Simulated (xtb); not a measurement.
xtb input:

```bash
xtb mol.xyz --gfn 1 --opt tight --chrg 0 --uhf 0
```
mol.xyz:
```
2

Au    -0.00000000    -0.00000000    -0.01933333
H      0.00000000     0.00000000     1.52733346
```

Question: Which total energy does the run end on?

Answer: -4.44784 Eh (GFN1-xTB).
